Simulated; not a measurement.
Reactions of `B[SiH](F)C=C`.

Isolated molecules relaxed with PBE0-D4/def2-TZVP; ΔE leaves out vibrations. CBS: MP2 limit from def2 TZ/QZ plus the TZ coupled-cluster correction, frozen cores. This one scheme is used for every species, atoms too. Functionals use def2-TZVPP. B3LYP here is the variant with VWN-RPA as its local correlation; programs differ in this. Open shells (•) are unrestricted, without spin–orbit coupling. Spin–orbit coupling would lower the free atoms: a little for B, C, F, Si. For Br outer-core shells are correlated without core-valence functions, so the limit isn't a true one: a few kJ/mol of doubt a bond, and 10 to 20 or more in all where bonds break to atoms. Scalar relativity is left out up to krypton. Each species was taken in one conformer, which may not be the lowest. Close contacts that the SMILES don't draw, and that count in the energies: Br···B 2.66 Å in `B[SiH](F)Br`.

```json
{"reaction": "`B[SiH](F)C=C` + `BO[SiH]([SiH3])Cl` → `BO[SiH](F)C=C` + `B[SiH]([SiH3])Cl`", "CCSD(T)/CBS(def2) (kcal/mol)": "-7.5"}
{"reaction": "`B[SiH](F)C=C` + `F[SiH2]NC[SiH3]` → `C=C[SiH](F)N[SiH2]F` + `BC[SiH3]`", "CCSD(T)/CBS(def2) (kcal/mol)": "-54.4"}
{"reaction": "`B[SiH](F)C=C` → `BC=C` + `F[SiH]`", "CCSD(T)/CBS(def2) (kcal/mol)": "38.0"}
{"reaction": "`B[SiH](F)C=C` + `BC(=N)F` → `B[SiH](B)F` + `C=CC(=N)F`", "CCSD(T)/CBS(def2) (kcal/mol)": "5.6"}
{"reaction": "`B[SiH](F)C=C` + `O=C=N[SiH2]F` → `BN=C=O` + `C=C[SiH](F)[SiH2]F`", "CCSD(T)/CBS(def2) (kcal/mol)": "?"}
{"reaction": "`B[SiH](F)C=C` + `FCOC(F)F` → `BCOC(F)F` + `C=C[SiH](F)F`", "CCSD(T)/CBS(def2) (kcal/mol)": "-57.2"}
{"reaction": "`B[SiH](F)C=C` + `[CH3][AlH][CH2]F` → `B[CH2][AlH][CH3]` + `C=C[SiH](F)F`", "CCSD(T)/CBS(def2) (kcal/mol)": "?"}
{"reaction": "`B[SiH](F)C=C` → `B[C@@H]1C[Si@@H]1F`", "CCSD(T)/CBS(def2) (kcal/mol)": "-7.6"}
{"reaction": "`B[SiH](F)C=C` + HBr → `B[SiH](F)Br` + `C=C`", "CCSD(T)/CBS(def2) (kcal/mol)": "-22.8"}
{"reaction": "`B[SiH](F)C=C` → B• + 2 C• + F• + 6 H• + Si•", "CCSD(T)/CBS(def2) (kcal/mol)": "?"}
```

Q: Fill in the missing values. (An estimate is asked.)

A: Computed: `B[SiH](F)C=C` + `O=C=N[SiH2]F` → `BN=C=O` + `C=C[SiH](F)[SiH2]F`: -3.5 kcal/mol; `B[SiH](F)C=C` + `[CH3][AlH][CH2]F` → `B[CH2][AlH][CH3]` + `C=C[SiH](F)F`: -83.4 kcal/mol; `B[SiH](F)C=C` → B• + 2 C• + F• + 6 H• + Si•: +994.7 kcal/mol.

Largest T1 diagnostic: 0.017, for `BN=C=O`.

Wall-clock times of runs on species here (2 to 14 atoms): PBE0-D4/def2-TZVPP single point (24 runs), 0.4 to 19 s each on 2 to 4 threads, plus one NVIDIA H100 GPU for 2 of the runs; PBE0-D4/def2-TZVP relaxation (24 runs), 2.5 s to 3.1 min each on 2 to 4 threads, plus one NVIDIA H100 GPU for 2 of the runs; PBE0-D4/def2-TZVP vibrational analysis (17 runs), 3.5 s to 7 min each on 2 to 4 threads; CCSD(T)/def2-TZVPP single point (24 runs), 0.75 s to 7.1 min each on 2 to 4 threads, plus one NVIDIA H100 GPU for 2 of the runs. They ran on various AMD EPYC, Arm Neoverse and Intel Xeon processors (where recorded). Some hosts and some GPUs were shared with other jobs. The program was a development build.
